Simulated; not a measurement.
Reactions of `CBNBN`.

Gas-phase electronic energies from the program, PBE0-D4/def2-TZVP geometries. CCSD(T)/CBS adds triple-zeta CCSD(T) − MP2 to the extrapolated MP2 energy (def2 sets, frozen cores). This one scheme is used for every species. DFT in def2-TZVPP. One conformer a species, not always the lowest. Close contacts that the SMILES don't draw, and that count in the energies: S···B 2.13 Å in `CB[SiH](O)S`.

```
                                           reaction  HF/CBS(def2) (kJ/mol)  B2PLYP (kJ/mol)  PBE0-D4 (kJ/mol)  CCSD(T)/CBS(def2) (kJ/mol)
      `CBNBN` + `BCC[SiH3]` → `BCBN` + `CBNC[SiH3]`                     97               88                84                          91
                `CBNBN` + `N=CO` → `N=COBN` + `CBN`                    -27              -28               -25                         -27
                `CBNBN` + `CNC` → `CN(C)BN` + `CBN`                    -11              -23               -24                         -23
`CBNBN` + `O=C[SiH](O)S` → `CB[SiH](O)S` + `NBNC=O`                    159              116                89                         118
  `CBNBN` + `CC1N[SiH2]1` → `NBC1N[SiH2]1` + `CBNC`                    108               98                95                          99
  `CBNBN` + `O=CO[SiH2]F` → `CBO[SiH2]F` + `NBNC=O`                    -34              -27               -25                         -23
                      `CBNBN` + NH₃ → `NBN` + `CBN`                    -17              -18               -17                         -12
    `CBNBN` + `C[SiH2]C=O` → `CB[SiH2]C` + `NBNC=O`                    101              103                90                         107
                    `CBNBN` + `BO` → `CBBO` + `NBN`                    160              158               150                         158
          `CBNBN` + `C=C(C)F` → `C=C(F)BC` + `CNBN`                    160              160               159                         161
```

Largest T1 diagnostic: 0.015, for `NBNC=O`.

Wall times of runs on species here (4 to 15 atoms): PBE0-D4/def2-TZVPP single point (26 runs), 0.46 to 5.5 s each; PBE0-D4/def2-TZVP relaxation (26 runs), 2.4 to 85 s each; PBE0-D4/def2-TZVP vibrational analysis (19 runs), 7.5 s to 4.6 min each; CCSD(T)/def2-TZVPP single point (26 runs), 1.6 s to 8 min each. They ran on 2 to 4 threads of various AMD EPYC, Arm Neoverse and Intel Xeon processors (where recorded). Some hosts were shared, so the times are rough. The program was a development build.
